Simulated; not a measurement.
Geometry optimisation, DFT PBE, scalar-relativistic, plane waves, PAW.

Input file:

```yaml
crystal:
  lattice:
    - [11.518769, 0.0, 0.0]
    - [3.83959, 6.650365, 0.0]
    - [0.0, 0.0, 19.868765]
  atoms:
    - { symbol: H, position: [0.11111112, 0.16666666, 0.05033025] }
    - { symbol: H, position: [0.44444446, 0.16666666, 0.05033025] }
    - { symbol: H, position: [0.77777781, 0.16666666, 0.05033025] }
    - { symbol: H, position: [0.11111112, 0.66666663, 0.05033025] }
    - { symbol: H, position: [0.44444446, 0.66666663, 0.05033025] }
    - { symbol: H, position: [0.77777781, 0.66666663, 0.05033025] }
    - { symbol: Si, position: [0.11111112, 0.16666666, 0.12582564] }
    - { symbol: Si, position: [0.44444446, 0.16666666, 0.12582564] }
    - { symbol: Si, position: [0.77777781, 0.16666666, 0.12582564] }
    - { symbol: Si, position: [0.11111112, 0.66666663, 0.12582564] }
    - { symbol: Si, position: [0.44444446, 0.66666663, 0.12582564] }
    - { symbol: Si, position: [0.77777781, 0.66666663, 0.12582564] }
    - { symbol: Si, position: [-0.11111111, 0.33333332, 0.16527212] }
    - { symbol: Si, position: [0.22222223, 0.33333332, 0.16527212] }
    - { symbol: Si, position: [0.55555558, 0.33333332, 0.16527212] }
    - { symbol: Si, position: [-0.11111111, 0.83333329, 0.16527212] }
    - { symbol: Si, position: [0.22222223, 0.83333329, 0.16527212] }
    - { symbol: Si, position: [0.55555558, 0.83333329, 0.16527212] }
    - { symbol: Si, position: [-0.11111111, 0.33333332, 0.28361159] }
    - { symbol: Si, position: [0.22222223, 0.33333332, 0.28361159] }
    - { symbol: Si, position: [0.55555558, 0.33333332, 0.28361159] }
    - { symbol: Si, position: [-0.11111111, 0.83333329, 0.28361159] }
    - { symbol: Si, position: [0.22222223, 0.83333329, 0.28361159] }
    - { symbol: Si, position: [0.55555558, 0.83333329, 0.28361159] }
    - { symbol: Si, position: [0.0, 0.0, 0.32305807] }
    - { symbol: Si, position: [0.33333335, 0.0, 0.32305807] }
    - { symbol: Si, position: [0.66666669, 0.0, 0.32305807] }
    - { symbol: Si, position: [0.0, 0.49999997, 0.32305807] }
    - { symbol: Si, position: [0.33333335, 0.49999997, 0.32305807] }
    - { symbol: Si, position: [0.66666669, 0.49999997, 0.32305807] }
    - { symbol: H, position: [0.66666669, 0.0, 0.39603694] }
    - { symbol: H, position: [0.0, 0.49999997, 0.39603694] }
    - { symbol: H, position: [0.33333335, 0.49999997, 0.39603694] }
    - { symbol: H, position: [0.66666669, 0.49999997, 0.39603694] }
    - { symbol: Ti, position: [0.77777781, 0.66666663, 0.4076129] }
    - { symbol: Cl, position: [0.55555558, 0.99999995, 0.41969216] }
    - { symbol: Cl, position: [0.92509891, 0.74127138, 0.4540481] }
    - { symbol: Cl, position: [0.58070801, 0.88760197, 0.4540481] }
    - { symbol: Cl, position: [0.77777781, 0.66666663, 0.5268956] }
basis:
  ecutwfc: 420.0
kpoints:
  mp_grid: { grid: [1, 2, 1] }
hamiltonian:
  xc: pbe
  pseudopotentials: { kind: paw, paw: { folder: soft_1 } }
scf:
  occupations: { method: fermi_dirac, width: 0.05 }
  lower_state_search: "off"
relax:
  f_tol: 0.03
  max_steps: 60
  adjacent_minimum: "off"
  constraints: [{ sites: [0, 1, 2, 3, 4, 5, 6, 7, 8, 9, 10, 11] }]
```

Command:

```bash
$ dft run input.yaml --threads 2 --pin off --max-ram 5120MiB --backend cpu --events-out ev --progress --plain --runs-dir out
```

Where does it end, and by what steps?

The forces met the threshold. Limits of this set-up: coarse k mesh, thin slab, slab without dipole correction, no dispersion correction for a molecule that may bind weakly. After 38 steps the energy has fallen by 83.561 eV; Cl39 moved furthest, 4.14 Å. The start is strongly strained (largest force component 238 eV/Å), so its close contacts needn't be bonds. Parted: Si27–Ti35 (2.78 → 4.49 Å), Si27–Cl36 (2.31 → 4.38 Å), Si28–H32 (1.45 → 2.07 Å), Si30–Ti35 (2.78 → 5.06 Å), H31–Cl36 (1.36 → 3.92 Å), Ti35–Cl36 (2.57 → 4.41 Å). Joined: Si25–Cl37 (3.63 → 2.24 Å), Si26–Cl36 (3.20 → 2.10 Å).

```csv
step,energy less start (eV),largest force component (eV/Å),accepted
0,0.0000,238.393,yes
2,-66.3492,25.182,yes
4,-73.9037,5.875,yes
6,-76.4213,1.606,yes
8,-78.2442,2.153,yes
10,-79.9399,1.498,yes
12,-81.0164,1.039,yes
14,-81.7297,0.690,yes
16,-82.2157,0.355,yes
18,-82.5441,0.200,yes
20,-82.7293,0.113,yes
22,-82.8287,0.129,yes
24,-82.9167,0.217,yes
26,-82.9894,0.116,yes
28,-83.0426,0.111,yes
30,-83.1083,0.250,yes
32,-83.3447,0.599,yes
34,-83.5279,0.486,yes
36,-83.5556,0.201,yes
38,-83.5606,0.025,yes
```

```xyz
39
Lattice="11.5188 0.0000 0.0000 3.8396 6.6504 0.0000 0.0000 0.0000 19.8688" Properties=species:S:1:pos:R:3
H 1.920 1.108 1.000
H 5.759 1.108 1.000
H 9.599 1.108 1.000
H 3.840 4.434 1.000
H 7.679 4.434 1.000
H 11.519 4.434 1.000
Si 1.920 1.108 2.500
Si 5.759 1.108 2.500
Si 9.599 1.108 2.500
Si 3.840 4.434 2.500
Si 7.679 4.434 2.500
Si 11.519 4.434 2.500
Si 0.009 2.212 3.331
Si 3.834 2.218 3.291
Si 7.680 2.218 3.255
Si 1.914 5.547 3.203
Si 5.757 5.544 3.255
Si 9.599 5.544 3.260
Si 0.051 2.248 5.749
Si 3.823 2.240 5.666
Si 7.700 2.209 5.602
Si 1.872 5.483 5.517
Si 5.765 5.507 5.614
Si 9.605 5.534 5.612
Si -0.058 -0.065 6.263
Si 3.838 -0.006 6.371
Si 7.690 -0.002 6.356
Si 1.969 3.384 6.599
Si 5.784 3.298 6.396
Si 9.594 3.328 6.420
H 7.725 -0.024 7.856
H 1.813 2.449 8.434
H 5.814 3.320 7.895
H 9.532 3.350 7.917
Ti 13.839 3.939 9.098
Cl 7.695 6.504 8.462
Cl 15.008 6.103 8.430
Cl 11.934 4.458 10.056
Cl 15.441 3.099 10.355
```

Whether the end is a true minimum wasn't checked by a vibrational analysis.

Time of the run: 2.3 min on 2 threads of AMD EPYC 9R45 96-Core Processor (Zen 5), with other jobs on the host, peak memory 2.1 GiB.
